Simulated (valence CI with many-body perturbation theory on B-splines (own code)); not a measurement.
The numbers below are computed, except where a source is named.
**From CI to CI+MBPT in Ac17+**

Method: valence CI with perturbative core correlation (CI+MBPT): four valence electrons over a frozen Dirac-Fock core [Xe] 4f14, radial functions for each j: 9 s, 9 p, 10 d, 8 f, 5 g, 3 h, 1 i, with the one-electron correlation potential Σ1 (screened to all orders), the two-electron term Σ2, the three-electron term Σ3, Breit, model QED; selected single and double excitations, second order for the rest (own B-spline code, finite nucleus).

No measured levels were compared; by estimate terms of the open shell hold to 2 to 4 % of their energy, and close levels can change places. The list stops below the first excitations out of the core. Only levels of the ground parity were solved; by the run's estimate the other parity begins above the list, which can be wrong where configurations are misplaced.

Each rung adds one term. CI alone is the Dirac-Coulomb CI over the frozen core; QED comes last and gives the full result, which names the levels. Energies are above (5d3/2^4) J=0 on the same rung, in cm⁻¹.

Levels are named by their leading jj configuration (3d3/2^4 stands for four electrons in 3d with j = 3/2), which in mixed levels can hold well under half, so a name can repeat and another be missing. Letters in brackets count levels of one name in rising energy.

| Level | CI alone |
| --- | --- |
| (5d3/2^3 5d5/2) J=1 | 46829 |
| (5d3/2^3 5d5/2) J=2 | 67274 |
| (5d3/2^3 5d5/2) J=4 | 69452 |
| (5d3/2^3 5d5/2) J=3 | 74503 |
| (5d3/2^2 5d5/2^2) J=0 [a] | 109034 |
| (5d3/2^2 5d5/2^2) J=2 [a] | 113870 |
| (5d3/2^2 5d5/2^2) J=4 [a] | 115273 |
| (5d3/2^2 5d5/2^2) J=3 [a] | 117921 |
| (5d3/2^2 5d5/2^2) J=5 | 127094 |
| (5d3/2^2 5d5/2^2) J=1 | 129239 |
| (5d3/2^2 5d5/2^2) J=6 | 133507 |
| (5d3/2^2 5d5/2^2) J=3 [b] | 139009 |
| (5d3/2^2 5d5/2^2) J=4 [b] | 139637 |
| (5d3/2^2 5d5/2^2) J=2 [b] | 140030 |
| (5d3/2^2 5d5/2^2) J=2 [c] | 158001 |
| (5d3/2^2 5d5/2^2) J=4 [c] | 164552 |

(1) What do these energies become with core correlation, Breit and QED?

(2) How does the ionisation energy move along the ladder, and which term matters most?

Answers

(1) (5d3/2^3 5d5/2) J=1 47583 (+754); (5d3/2^3 5d5/2) J=2 67325 (+50); (5d3/2^3 5d5/2) J=4 68342 (-1110); (5d3/2^3 5d5/2) J=3 73791 (-713); (5d3/2^2 5d5/2^2) J=0 [a] 110776 (+1742); (5d3/2^2 5d5/2^2) J=2 [a] 114514 (+645); (5d3/2^2 5d5/2^2) J=4 [a] 115420 (+147); (5d3/2^2 5d5/2^2) J=3 [a] 117726 (-195); (5d3/2^2 5d5/2^2) J=5 125702 (-1392); (5d3/2^2 5d5/2^2) J=1 130022 (+783); (5d3/2^2 5d5/2^2) J=6 131492 (-2015); (5d3/2^2 5d5/2^2) J=3 [b] 137870 (-1139); (5d3/2^2 5d5/2^2) J=4 [b] 138239 (-1398); (5d3/2^2 5d5/2^2) J=2 [b] 139629 (-401); (5d3/2^2 5d5/2^2) J=2 [c] 159161 (+1159); (5d3/2^2 5d5/2^2) J=4 [c] 163573 (-979).

(2) CI alone 387.62, + Σ1 389.71, + Σ2 391.17, + Σ3 391.19, + Breit 390.96, + QED 391.01 eV. The largest step is Σ1, 2.09 eV. NIST lists 390 ± 3 eV (theoretical).

Run time: the run behind this took 4.2 min of wall time on one thread of Intel Xeon Platinum 8259CL (Skylake/Cascade Lake). The host was shared, so the time is rough.
